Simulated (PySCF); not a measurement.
**How methods differ on the excitation energy of Th**

Th [Rn] 6d2 7s2 (3F) → Th [Rn] 5f1 6d1 7s2 (high-spin determinant), as a difference of total energies. Calculation: PySCF 2.14, in cc-pVDZ-X2C (9s8p6d4f1g, 100 functions); the spin-free X2C one-electron Hamiltonian (Gaussian nucleus). Correlated levels: valence: [Xe] 4f14 5d10 frozen. The calculations carry no spin-orbit coupling.

```csv
method,excitation energy (eV)
UHF,1.839
MP2 (valence),1.519
SCS-MP2 (valence),1.549
CCSD (valence),1.587
CCSD(T) (valence),1.567
```

Task: How much does correlation contribute at CCSD(T) (valence)?

Result: 1.567 − (1.839) = -0.272 eV, measured against UHF.

A first-order spin-orbit estimate (lowest level to lowest level, LS coupling) adds -0.099 eV.

The basis was made for the ground configuration and has no added diffuse functions, so the excitation energy can come out too high.

One determinant can mix LS terms or lose the atom's symmetry, so its energy needn't be that of a pure term.
